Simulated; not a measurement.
All-electron atom: Db IV in [Rn] 5f14 6d1 7s1 (not the ground configuration). All-electron calculation, scalar-relativistic Kohn-Sham, PBE, spin-unpolarised, spherical densities, finite nucleus; Fermi nuclear charge, rms radius 5.96 fm (estimated from 0.836 A^(1/3) + 0.57 fm). Program: a radial shooting solver on a logarithmic mesh with Libxc functionals.

Normalised radial functions P(r) = r R(r), r in bohr:

r	5p	5d	6d
0.002634	0.0439	0.0007	0.0002
0.00357	0.0687	0.0016	0.0005
0.004877	0.1073	0.0035	0.0010
0.006663	0.1638	0.0077	0.0023
0.00903	0.2393	0.0164	0.0049
0.01234	0.3351	0.0348	0.0104
0.01685	0.4327	0.0715	0.0213
0.02284	0.4890	0.1372	0.0409
0.0312	0.4364	0.2485	0.0740
0.04263	0.1965	0.4037	0.1200
0.05777	-0.2120	0.5536	0.1641
0.07893	-0.6060	0.5856	0.1722
0.1078	-0.5741	0.3280	0.0933
0.1461	0.0733	-0.2299	-0.0739
0.1996	0.8475	-0.7694	-0.2284
0.2727	0.6971	-0.6596	-0.1760
0.3696	-0.4914	0.2347	0.1075
0.505	-1.5118	1.2178	0.3554
0.6899	-1.3422	1.3864	0.2256
0.935	-0.6114	0.8631	-0.2176
1.277	-0.1416	0.3128	-0.6488
1.745	-0.0154	0.0637	-0.7916
2.365	-0.0007	0.0069	-0.6399
3.231	0.0000	0.0003	-0.3502
4.414	0.0000	0.0000	-0.1194
5.982	0.0000	0.0000	-0.0224
8.173	0.0000	0.0000	-0.0017

5p: eigenvalue -383.36 eV, 3 radial nodes at r = 0.0499, 0.142, 0.331 bohr, <r> = 0.589 bohr, 90 % of the charge inside 0.836 bohr. 5d: eigenvalue -210.58 eV, 2 radial nodes at r = 0.131, 0.346 bohr, <r> = 0.675 bohr, 90 % of the charge inside 0.977 bohr. 6d: eigenvalue -28.689 eV, 3 radial nodes at r = 0.129, 0.334, 0.816 bohr, <r> = 2.03 bohr, 90 % of the charge inside 3.02 bohr.

Time and hardware: the calculation behind this took 0.25 s of wall time on one thread (processor not recorded).
